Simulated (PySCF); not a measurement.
Screening by computed properties: pick the candidate that meets the target.

Species are written as SMILES; each is one conformer at its optimised geometry, gas phase, non-relativistic unless stated. Electronic properties by PySCF.

Dipoles, sizes and rotational constants follow the conformer. The torsions of the flexible species, by atom-mapped SMILES:
- `[O:1]=[CH:2][Si@@H:3]1[CH2:4][C@@H:5]([CH2:6][SiH3:7])[SiH2:8]1`: O1–C2–Si3–C4 -152°, C4–C5–C6–Si7 -61°
- `[H]/[N:10]=[C:9]1/[C@@H:5]([CH2:4][CH2:3][O:2][CH3:1])[CH2:6][CH:7]=[CH:8]1`: C1–O2–C3–C4 -177°, O2–C3–C4–C5 178°, C3–C4–C5–C6 174°
- `[CH2:1]=[CH:2][P:3]([CH3:4])[CH2:5][OH:6]`: C1–C2–P3–C4 -37°, C2–P3–C5–O6 -70°, H–O6–C5–P3 -59°
- `[CH3:1][CH2:2][SiH2:3][C@@H:4]([F:5])[Si@@H:6]([F:7])[CH2:8][Cl:9]`: C1–C2–Si3–C4 -50°, C2–Si3–C4–F5 179°, Si3–C4–Si6–F7 48°, C4–Si6–C8–Cl9 -53°

Question: Wanted: dipole moment between 1.2 D and 2 D (PBE0/pcSseg-1) and smallest rotational constant above 0.5 GHz (GFN2-xTB), at GFN2-xTB geometries. Which candidate meets both?
A. `[H]/N=C1\C=CC[C@@H]1CCOC`
B. `C=CP(C)CO`
C. `[C@@H]([Si@H](CCl)F)(F)[SiH2]CC`
D. `O=C[Si@@H]1C[C@@H](C[SiH3])[SiH2]1`

Answer: B. Computed values:
| species | dipole moment | smallest rotational constant |
| --- | --- | --- |
| [C@@H]([Si@H](CCl)F)(F)[SiH2]CC | 1.05 D | 0.525 GHz |
| C=CP(C)CO | 1.42 D | 1.569 GHz |
| [H]/N=C1\C=CC[C@@H]1CCOC | 2.29 D | 0.590 GHz |
| O=C[Si@@H]1C[C@@H](C[SiH3])[SiH2]1 | 2.66 D | 0.472 GHz |

Run times: 4 timed runs behind this (PBE0/pcSseg-1 NMR shielding; inputs of 15 to 23 atoms) took 39 s to 3.4 min of wall time each, on one thread of various Intel Xeon processors (where recorded). Some hosts were shared, so the times are rough.
